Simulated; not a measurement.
Ideal-gas functions of FH4ISi2, SMILES `F[SiH]([SiH3])I` at 400 K and 1 bar, from a frequency run at PBE0-D4/def2-TZVP.

Molar mass 206.11 g/mol, point group C1 (symmetry number 1), electronic degeneracy 1, moments of inertia 142.157, 474.975, 584.74 u Å². Harmonic wavenumbers (cm⁻¹, unscaled): 86, 102, 173, 193, 338, 441, 505, 521, 737, 802, 859, 895, 930, 934, 2220, 2232, 2236, 2245.

Use S(trans) = R[1.5 ln M + 2.5 ln T − 1.1517]; rotational temperatures θ = 24.2544 K / I; S(rot) = R[ln(√π/σ · √(T³/θAθBθC)) + 1.5]; for each mode x = 1.438777 ν̃/T, S = R[x/(eˣ − 1) − ln(1 − e⁻ˣ)] and H = RT x/(eˣ − 1); 1 cm⁻¹ = 0.0119627 kJ/mol; R = 8.31446 J/(mol·K).

Q: By hand: the entropy, in J/(mol·K).

A: Translation 181.4. Rotation: θ = 0.1706, 0.0511, 0.0415 K, giving 124.9. Vibration, mode by mode: 18.10, 16.70, 12.39, 11.51, 7.18, 5.30, 4.41, 4.21, 2.28, 1.90, 1.61, 1.45, 1.31, 1.30, 0.03, 0.02, 0.02, 0.02, in all 89.8. Electronic 0.0. Sum 396.1 J/(mol·K).

Q: By hand: H − E and G − E in kJ/mol, counted from the electronic energy.

A: Zero-point energy ½ × 16449 × 0.0119627 = 98.4; thermal vibration 18.7; translation, rotation and pV give 4 RT = 13.3. H − E = 130.4 kJ/mol, and G − E = 130.4 − 400 × 396.1/1000 = -28.0 kJ/mol.

Vibration gives 23 % of the entropy, 34.8 J/(mol·K) of it from the modes under 150 cm⁻¹: soft modes count most, and the harmonic formula is weakest for them. The sum counts one conformer and one mirror image; others add a mixing term.

Wall-clock times of runs on this molecule (8 atoms): PBE0-D4/def2-TZVP relaxation, 24 s; PBE0-D4/def2-TZVP vibrational analysis, 1.8 min. They ran on 4 threads of Arm Neoverse V1. The hosts were shared, so the times are rough. The program was a development build.
